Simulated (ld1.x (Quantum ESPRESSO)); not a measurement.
Values are calculated unless marked as measured or tabulated.
Hardness and transferability of assorted potentials

Generated with ld1.x 7.5 (TM, RRKJ, ultrasoft, PAW), atompaw 4.2 or ONCVPSP 4.0.1. The cutoff is in Ry: for ld1.x and atompaw files where the sum of valence levels is converged to 10 mRy in a Bessel basis, for ONCV files where the hardest occupied wave has 1 mHa per electron of residual kinetic energy. The error is the largest all-electron minus pseudo excitation energy over each file’s own four to seven test configurations (ionisations up to +4, promotions, holes and added fractions of an electron), all of which were solved. The labels leave out finer settings (local radius, basis sizes, second energies), which also bear on the numbers. Spin-polarised tests are not counted. The rows are a selection from randomly drawn settings: files with unsolved tests, undetermined cutoffs or missed reference levels are left out.

A true bound ghost makes a file unfit for plane-wave use even where its test errors are small: the radial tests pick states by their node count and pass the ghost by.

| element | potential | cutoff (Ry) | largest error (meV) | bound ghosts |
| --- | --- | --- | --- | --- |
| C | TM, BP86, non-relativistic, rc 1.72/2.20/2.06 (spd), local s, core correction no, reference 2s2 2p2 | 25 | +789 | none |
| F | RRKJ, BLYP, non-relativistic, rc 0.75/1.30 (sp), local s, core correction no, reference 2s2 2p5 | 140 | +2171 | none |
| Co | PAW, PBEsol, scalar-relativistic, rc 1.06/1.80/1.75 (spd), local smoothed, core correction yes, reference 3s2 3p6 3d7 4s2 4p0 | 50 | -20 | none |
| Se | ultrasoft, LDA (PZ), scalar-relativistic, rc 1.60/1.70 (sp), local smoothed, core correction yes, reference 4s2 4p4 | 12 | -162 | none |
| Ac | TM, LDA (PZ), scalar-relativistic, rc 3.60/2.15/3.30/2.90 (spdf), local smoothed, core correction yes, reference 6p6 6d1 7s2 7p0 | 35 | +61 | s |

Task: Fill in the row for Cl: ultrasoft, PW91, non-relativistic, rc 1.45/1.65/1.30 (spd), local smoothed, core correction yes, reference 3s2 3p5.

Result: cutoff 25 Ry, largest error +101 meV, bound ghosts: none.

Task: Fill in the row for Au: PAW, PBE, scalar-relativistic, rc 2.40/2.15/1.45 (spd), local smoothed, core correction yes, reference 5p6 5d10 6s0.5 6p0.

Result: cutoff 50 Ry, largest error -37 meV, bound ghosts: s.

Time and hardware: 7 timed runs behind this took 1.1 to 3.1 s of wall time each (median 1.5 s), on one thread (processor not recorded).
